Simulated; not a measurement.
Reactions of `CC[N](C)[Ge]([Cl])([Cl])[Cl]`.

Isolated molecules relaxed with PBE0-D4/def2-TZVP; ΔE leaves out vibrations. CCSD(T)/CBS adds triple-zeta CCSD(T) − MP2 to the extrapolated MP2 energy (def2 sets, frozen cores). This one scheme is used for every species. Functionals use def2-TZVPP. def2 core potentials past Kr. For Ge, I outer-core shells are correlated without core-valence functions, which leaves a few kJ/mol of doubt a bond. Scalar relativity is left out up to krypton. One conformer a species, not always the lowest.

| reaction | ωB97M-V (kcal/mol) |
| --- | --- |
| `CC[N](C)[Ge]([Cl])([Cl])[Cl]` → `CC(C)[NH][Ge]([Cl])([Cl])[Cl]` | -9.7 |
| `CC[N](C)[Ge]([Cl])([Cl])[Cl]` + H₂O → `[OH][Ge]([Cl])([Cl])[Cl]` + ethylmethylamine | -2.8 |
| `CC[N](C)[Ge]([Cl])([Cl])[Cl]` + H₂ → `[Cl][GeH]([Cl])[Cl]` + ethylmethylamine | 0.7 |
| `CC[N](C)[Ge]([Cl])([Cl])[Cl]` + `BI` → `[Cl][Ge]([Cl])([Cl])[I]` + `BN(C)CC` | -32.5 |

Task: Give the CCSD(T)/CBS values in the same order. (An estimate is asked.)

Result: Computed: -9.8, -0.5, 2.5, -30.5 kcal/mol.

Largest T1 diagnostic: 0.012, for `BI`.

Wall times of runs on species here: PBE0-D4/def2-TZVP vibrational analysis (10 runs), 0.15 s to 17 min each. They ran on 2 to 5 threads of various AMD EPYC, Arm Neoverse and Intel Xeon processors (where recorded), plus one NVIDIA H100 GPU for 2 of the runs. Some shared hosts and GPUs; development build.
